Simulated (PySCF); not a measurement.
# Property card for `CCCC(OC)OC`

Species: C6H14O2.
Z-matrix (Å and degrees, PBE0-D3(BJ)/def2-SVP geometry), rows numbered from 1:
```
C 
C   1  1.5195
C   2  1.5214  1  112.99
C   3  1.5189  2  113.30  1   178.74
O   4  1.3793  3  108.26  2    61.42
C   5  1.4002  4  114.59  3   175.72
O   4  1.4063  3  112.38  2   -58.35
C   7  1.3928  4  115.22  3   -81.87
H   1  1.1022  2  111.42  3    59.96
H   1  1.1007  2  111.53  3  -179.96
H   1  1.1025  2  111.50  3   -59.82
H   2  1.1013  1  110.38  3  -121.63
H   2  1.1022  1  110.32  3   121.76
H   3  1.1038  2  110.29  1    56.94
H   3  1.1028  2  110.58  1   -60.27
H   4  1.1183  3  109.93  2  -178.45
H   6  1.0983  5  107.39  4  -177.27
H   6  1.1080  5  111.35  4   -58.48
H   6  1.1020  5  111.76  4    62.90
H   8  1.1069  7  112.82  4    67.55
H   8  1.0989  7  107.72  4  -173.30
H   8  1.1084  7  111.89  4   -54.21
```

Some functional groups and rings: ether.

PBE0-D3(BJ)/def2-SVP geometry optimisation, gas phase (PySCF):

```yaml
Point_group: C1
Rotational_constants_A_B_C: 2.645, 1.295, 0.970 GHz
```

From PBE0/def2-SVPD ground state, ΔSCF and vertical TDDFT (core frozen in the response) (PySCF):

```yaml
Dipole_moment: 1.68 D
HOMO_energy: -7.52 eV
LUMO_energy: 0.66 eV
HOMO–LUMO_gap: 8.18 eV
Lowest_singlet_excitation: 7.04 eV (176 nm, f = 0.023)
Strongest_line_among_the_10_lowest_singlet_transitions: S4 at 7.83 eV (158 nm, f = 0.046)
Lowest_triplet_excitation_Tamm–Dancoff: 6.87 eV
Static_isotropic_polarisability: 85.5 au
Vertical_ionisation_energy: 9.45 eV
Electronic_spatial_extent_⟨r²⟩_about_the_centre_of_nuclear_charge: 1314 bohr²
```

PBE0/pcSseg-1 ground state and GIAO shieldings, non-relativistic (PySCF):

```yaml
Lowest_Hirshfeld_atomic_charge: -0.13 e on O5/O7
Highest_Hirshfeld_atomic_charge: +0.11 e on C4
13C_chemical_shifts_computed_TMS_as_zero_by_class: 106.6 (C4), 54.7 (C6/C8), 35.2 (C3), 16.0 (C1), 15.5 (C2) ppm
1H_chemical_shifts_computed_TMS_as_zero_by_class: 3.87 (H16), 3.24 (H17/H18/H19/H20/H21/H22), 1.38 (H12/H13), 1.29 (H14/H15), 0.87 (H9/H10/H11) ppm
Isotropic_shieldings_of_nuclei_other_than_C_and_H_by_class: 278 (O5/O7) ppm
Mayer_bond_orders_between_heavy_atoms: C1–C2 1.06, C2–C3 1.00, C3–C4 1.03, C4–O5 0.97, O5–C6 0.93, C4–O7 0.88, O7–C8 0.94
```

Monoisotopic mass from the formula: 118.0994 u.

The principal polarisabilities are 75.8, 85.8 and 95.0 au; their mean is the isotropic value. The polarisability is 12.67 Å³ as a volume (1 au = 0.148185 Å³), or 1.30 au for each of the 66 electrons. In wavenumbers S1 is 56800 cm⁻¹ (1 eV = 8065.54 cm⁻¹). The rotational constants make it an asymmetric top with κ = (2B − A − C)/(A − C) = -0.61, nearer the prolate limit (−1). The vertical singlet–triplet gap S1 − T1 is 0.17 eV (TDDFT singlet less Tamm–Dancoff triplet; S1: HOMO→LUMO, weight 0.95; T1: HOMO→LUMO, weight 0.91). S1 lies 1.14 eV below the HOMO–LUMO gap; its leading configuration is HOMO→LUMO, weight 0.95. With B = h/(8π²I), that is 505.379 GHz u Å² over I, the principal moments of inertia are 191.1, 390.2 and 520.8 u Å² (most abundant isotopes).

One conformer (not necessarily the lowest) at the PBE0-D3(BJ)/def2-SVP geometry, without solvent or vibrations. NMR classes are plain means over equivalent atoms (diastereotopic ones count apart unless rotation or inversion swaps them), as if these changed places fast; in this geometry the members of some classes differ.

Wall-clock times with 22 atoms in the input: PBE0/pcSseg-1 NMR shielding, 60 s; PBE0-D3(BJ)/def2-SVP geometry optimisation, 4.7 min; TDDFT PBE0/def2-SVPD, 8.6 min. They ran on one thread (processor not recorded). Each time covers all that its run computed.
